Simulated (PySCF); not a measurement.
Several molecules and their computed UV-vis stick spectra, shuffled. Level of theory: TDDFT B3LYP/def2-SVPD, vertical, gas phase, core orbitals frozen in the response, def2 core potentials past Kr in PySCF. Geometries: PBE0-D3(BJ)/def2-SVP; one conformer of each isolated species. Triplets are in the Tamm–Dancoff approximation. Atoms past krypton carry core potentials; spin–orbit coupling is left out.

A. `[CH]([Sn]([CH]=C)([O]C)[CH]=C)=C`
B. `C(/C(C)=N/N=C)C`
C. `COC(=O)C1=CC=CC=C1C(=O)OC`
D. `CCO[BH2-][PH3+]`
E. `CSB(C)C`

Lowest singlet levels (six at most, fewer where fewer were computed) with oscillator strengths:

1. 4.45 eV (f 0.002); 5.12 eV (f 0.020); 5.90 eV (f 0.368); 6.33 eV (f 0.038); 6.57 eV (f 0.057); 6.83 eV (f 0.013); T1 3.57 eV
2. 4.67 eV (f 0.000); 5.31 eV (f 0.018); 5.44 eV (f 0.028); 5.59 eV (f 0.016); 5.62 eV (f 0.002); 5.82 eV (f 0.020); T1 4.22 eV
3. 6.05 eV (f 0.176); 6.16 eV (f 0.006); 6.29 eV (f 0.002); 6.51 eV (f 0.010); 6.87 eV (f 0.001); 7.17 eV (f 0.035); T1 4.78 eV
4. 4.77 eV (f 0.039); 4.80 eV (f 0.032); 5.11 eV (f 0.002); 5.44 eV (f 0.069); 5.81 eV (f 0.107); 5.84 eV (f 0.059); T1 3.74 eV
5. 5.31 eV (f 0.001); 5.38 eV (f 0.001); 5.76 eV (f 0.027); 6.04 eV (f 0.019); 6.59 eV (f 0.001); 6.63 eV (f 0.020)

Problem. Which spectrum belongs to which structure?

Solution. 1 = B, 2 = A, 3 = E, 4 = C, 5 = D.
- A: S1 at 4.67 eV, HOMO→LUMO (98%); Löwdin shares by element: HOMO oxygen 60%, carbon 12% or more, hydrogen 11% or more (atoms not listed hold the other 17%); LUMO carbon 49% or more, tin 14% (atoms not listed hold the other 37%); HOMO -6.86 and LUMO -1.24 eV.
- B: S1 at 4.45 eV, HOMO→LUMO (94%); Löwdin shares by element: HOMO nitrogen 66%, carbon 19% or more (atoms not listed hold the other 15%); LUMO carbon 39% or more, nitrogen 38% (atoms not listed hold the other 22%); HOMO -6.59 and LUMO -0.94 eV.
- C: S1 at 4.77 eV, HOMO-1→LUMO (71%), HOMO→LUMO+1 (10%); Löwdin shares by element: HOMO (one of a set within 0.03 eV) carbon 46% or more, oxygen 16% or more (atoms not listed hold the other 39%); LUMO carbon 50% or more (atoms not listed hold the other 50%); HOMO -7.50 and LUMO -1.90 eV.
- D: S1 at 5.31 eV, HOMO→LUMO+1 (88%), HOMO→LUMO (11%); Löwdin shares by element: HOMO oxygen 51%, boron 13%, carbon 9% or more, hydrogen 8% or more (atoms not listed hold the other 19%); LUMO hydrogen 36% or more, phosphorus 30%, boron 13% (atoms not listed hold the other 21%); HOMO -6.35 and LUMO -0.18 eV.
- E: S1 at 6.05 eV, HOMO→LUMO (96%); Löwdin shares by element: HOMO sulfur 65%, boron 13%, carbon 10% or more; LUMO boron 41%, sulfur 22%, carbon 22% or more (atoms not listed hold the other 16%); HOMO -7.05 and LUMO -0.45 eV; point group Cs.
A and C have S1 within 0.10 eV of each other; their strongest listed levels stand at 5.44 eV (f 0.028) and 5.81 eV (f 0.107).

Timing: 5 timed runs behind this (TDDFT B3LYP/def2-SVPD; inputs of 14 to 24 atoms) took 23 s to 5.5 min of wall time each (median 68 s), on 1 to 2 threads of various AMD EPYC, Arm Neoverse and Intel Xeon processors. The hosts were shared, so the times are rough.
